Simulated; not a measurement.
Species: the phosphorus ion P0.5+. Configuration: [Ne] 3s2 3p(up 2.25, down 0.25) (fractional occupations, a model configuration). Method: scalar-relativistic Kohn-Sham, PBE, spin-polarised, spherical densities, finite nucleus; Fermi nuclear charge, rms radius 3.1889 fm; computed with a radial shooting solver on a logarithmic mesh with Libxc functionals.

Unscreened Slater integrals over Kohn-Sham orbitals (hartree). They are taken over the spin-up orbitals.

integral,value
"F0(3p,3p)",0.40898
"F2(3p,3p)",0.20594
"F0(3p,3s)",0.44280
"G1(3p,3s)",0.28968
"F0(3p,2p)",0.55983
"F2(3p,2p)",0.084478
"G0(3p,2p)",0.033530
"G2(3p,2p)",0.032731
"F0(3s,3s)",0.48641
"F0(3s,2p)",0.64773
"G1(3s,2p)",0.044626
"F0(2p,2p)",1.8947
"F2(2p,2p)",0.87261

Derived for the open shells (J is the average intra-shell exchange parameter used in DFT+U). 3p: J = F2/5 = 0.04119 hartree.

The run behind this needed 0.17 s on one thread (processor not recorded).
